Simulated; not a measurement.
`C[SiH]([SiH3])[SbH2]` + `C[SiH](O)I` → `C[SiH](O)[SbH2]` + `C[SiH]([SiH3])I`  (redistribution)

Gas-phase electronic energies from the program, PBE0-D4/def2-TZVP geometries. CCSD(T)/CBS adds triple-zeta CCSD(T) − MP2 to the extrapolated MP2 energy (def2 sets, frozen cores). DFT in def2-TZVPP. def2 core potentials past Kr. For I, Sb outer-core shells are correlated without core-valence functions, which leaves a few kJ/mol of doubt a bond. One conformer a species, not always the lowest.

| species | PBE-D4 energy (Eh) |
| --- | --- |
| `C[SiH]([SiH3])[SbH2]` | -862.43018 |
| `C[SiH](O)I` | -703.40897 |
| `C[SiH](O)[SbH2]` | -647.10969 |
| `C[SiH]([SiH3])I` | -918.72204 |

(1) Work out ΔE.

Largest T1 diagnostic among the species: 0.013.

Answers

(1) ΔE = (-647.10969) + (-918.72204) − (-862.43018) − (-703.40897) = 0.00742 Eh = +19.5 kJ/mol. CCSD(T)/CBS gives +17.7 kJ/mol.

Wall time of a run on species here: PBE0-D4/def2-TZVP vibrational analysis, 5.2 min. It ran on 4 threads (processor not recorded). Development build of the program.
